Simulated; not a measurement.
Reactions of `[OH][GeH]([OH])[O][SiH3]`.

Calculated with an electronic-structure code (gas phase, PBE0-D4/def2-TZVP geometries, no zero-point term in ΔE). CCSD(T)/CBS is the MP2 limit (def2-TZVPP, def2-QZVPP) plus CCSD(T) − MP2 in def2-TZVPP, frozen cores. This one scheme is used for every species. DFT in def2-TZVPP. def2 core potentials past Kr. For Br, Cd, Ge, Hf, Mg outer-core shells are correlated without core-valence functions, which leaves a few kJ/mol of doubt a bond. Scalar relativity is left out up to krypton. One conformer a species, not always the lowest.

```tsv
reaction	CCSD(T)/CBS(def2) (kJ/mol)
`[OH][GeH]([OH])[O][SiH3]` + `[OH][Mg][Cl]` → `[SiH3][O][Mg][Cl]` + `[OH][GeH]([OH])[OH]`	?
`[OH][GeH]([OH])[O][SiH3]` + `[OH][Cd][Br]` → `[SiH3][O][Cd][Br]` + `[OH][GeH]([OH])[OH]`	-5
`[OH][GeH]([OH])[O][SiH3]` + `C[Si](F)(F)Cl` → `F[Si](F)([SiH3])Cl` + `C[O][GeH]([OH])[OH]`	224
`[OH][GeH]([OH])[O][SiH3]` + `C[O][Al]([OH])[F]` → `[OH][Al]([F])[O][SiH3]` + `C[O][GeH]([OH])[OH]`	-11
`[OH][GeH]([OH])[O][SiH3]` + `CC(=N)CCl` → `N=C([SiH3])CCl` + `C[O][GeH]([OH])[OH]`	?
`[OH][GeH]([OH])[O][SiH3]` + `[F][Hf]([Cl])([Cl])[Cl]` → `[OH][GeH]([OH])[F]` + `[SiH3][O][Hf]([Cl])([Cl])[Cl]`	-8
`[OH][GeH]([OH])[O][SiH3]` + `COB(O)Cl` → `C[O][GeH]([OH])[OH]` + `OB(Cl)O[SiH3]`	?
`[OH][GeH]([OH])[O][SiH3]` + `CNBF` → `FBN[SiH3]` + `C[O][GeH]([OH])[OH]`	82
`[OH][GeH]([OH])[O][SiH3]` + SiH₄ → `[OH][GeH]([OH])[SiH3]` + `O[SiH3]`	62
`[OH][GeH]([OH])[O][SiH3]` + `FC[SiH2]CF` → `[OH][GeH]([OH])[CH2]F` + `FC[SiH2]O[SiH3]`	-39
```

Fill in the missing values. (Best estimate.)

The calculation gave: `[OH][GeH]([OH])[O][SiH3]` + `[OH][Mg][Cl]` → `[SiH3][O][Mg][Cl]` + `[OH][GeH]([OH])[OH]`: -20.5 kJ/mol; `[OH][GeH]([OH])[O][SiH3]` + `CC(=N)CCl` → `N=C([SiH3])CCl` + `C[O][GeH]([OH])[OH]`: +192.7 kJ/mol; `[OH][GeH]([OH])[O][SiH3]` + `COB(O)Cl` → `C[O][GeH]([OH])[OH]` + `OB(Cl)O[SiH3]`: +16.0 kJ/mol.

Largest T1 diagnostic: 0.014, for `[F][Hf]([Cl])([Cl])[Cl]`.

Wall times of runs on species here (4 to 12 atoms): PBE0-D4/def2-TZVPP single point (26 runs), 0.45 to 6 s each on 2 to 4 threads, plus one NVIDIA H100 GPU for one of the runs; PBE0-D4/def2-TZVP vibrational analysis (19 runs), 8.5 s to 4 min each on 2 to 4 threads, plus one NVIDIA H100 GPU for one of the runs. They ran on various AMD EPYC, Arm Neoverse and Intel Xeon processors (where recorded). Some hosts and some GPUs were shared with other jobs. The program was a development build.
